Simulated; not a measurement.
Program: an electronic-structure code. Geometries: PBE0-D4/def2-TZVP. ΔE: electronic, gas phase. CCSD(T)/CBS adds triple-zeta CCSD(T) − MP2 to the extrapolated MP2 energy (def2 sets, frozen cores). Functionals use def2-TZVPP. B3LYP here is the variant with VWN-RPA as its local correlation; programs differ in this. Elements past krypton have def2 core potentials. For Ge, Te outer-core shells are correlated without core-valence functions, which leaves a few kJ/mol of doubt a bond. Scalar relativity is left out up to krypton. Each species was taken in one conformer, which may not be the lowest.

Reaction (redistribution): `[OH][GeH2][TeH]` + `C#CC[SiH3]` → `C#CC[TeH]` + `[OH][GeH2][SiH3]`

| level | ΔE (kcal/mol) | difference from CCSD(T)/CBS |
| --- | --- | --- |
| LDA (SPW92) | 22.5 | 0.0 |
| BLYP-D4 | 20.9 | -1.6 |
| PBE0-D4 | 22.8 | 0.3 |
| B3LYP-D4 | 22.4 | -0.1 |
| r2SCANh-D4 | 23.8 | 1.3 |
| PBE | 21.2 | -1.3 |
| HF/def2-TZVPP | 25.8 | 3.3 |
| MP2/def2-TZVPP | 23.9 | 1.4 |
| MP2/CBS(def2) | 24.3 | 1.8 |
| CCSD/CBS(def2) | 22.9 | 0.4 |
| CCSD(T)/CBS | 22.5 | 0 |

Largest T1 diagnostic among the species: 0.012.

From r2SCAN to r2SCAN0 (25 % exact exchange), in def2-TZVPP and without D4, ΔE moves by +1.1 kcal/mol. At CCSD(T), def2-SVP lies +2.0 kcal/mol from the extrapolated value and def2-TZVPP −0.4 kcal/mol. Leaving LDA and LC-ωPBE aside and taking each functional with its dispersion term where it has one, the values, not all of them listed here, spread over 3.7 kcal/mol, from revPBE-D4 to r2SCAN0-D4. LDA lies +1.2 kcal/mol from PBE without D4.

CCSD(T)/CBS has its own doubt, a few kJ/mol and more with outer-core shells, so smaller differences from it don't rank the levels.

Wall-clock times of runs on species here (7 to 10 atoms): revPBE-D4/def2-TZVPP single point (4 runs), 1.4 to 2.4 s each; LC-wPBE/def2-TZVPP single point (3 runs), 2.1 to 3.2 s each; r2SCAN0-D4/def2-TZVPP single point (4 runs), 3 to 6.5 s each; PBE0-D4/def2-TZVP vibrational analysis (4 runs), 64 s to 1.9 min each. They ran on 2 threads of AMD EPYC 9R14 or Arm Neoverse V2 (where recorded). Some hosts were shared with other jobs. The program was a development build.
